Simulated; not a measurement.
Q: Charge is removed step by step from the 3p down level of Fe3+, starting from [Ne] 3s2 3p(up 3, down 3) 3d5. Level of theory: non-relativistic Kohn-Sham, PBE, spin-polarised, spherical densities, point nucleus; open shells are filled with parallel spins first (a radial shooting solver on a logarithmic mesh with Libxc functionals). At the starting occupation the eigenvalue is -92.606 eV. Estimate the energy to remove one whole electron from this level, the eigenvalue at the end, and how far E(n) bends from a straight line.

A: Delta-SCF 102.62 eV; final eigenvalue -112.87 eV; the deviation from the straight line is -2.534 eV at 0.5 electron removed, the largest on the grid computed. Slater's transition state (half an electron removed) gives 102.56 eV. Integrating minus the eigenvalue over the occupation (Janak's theorem) gives 102.62 eV. The mean slope of the eigenvalue, de/dn, is 20.3 eV per electron.

Timing: 5 timed runs behind this took 0.1 s of wall time each, on one thread (processor not recorded).
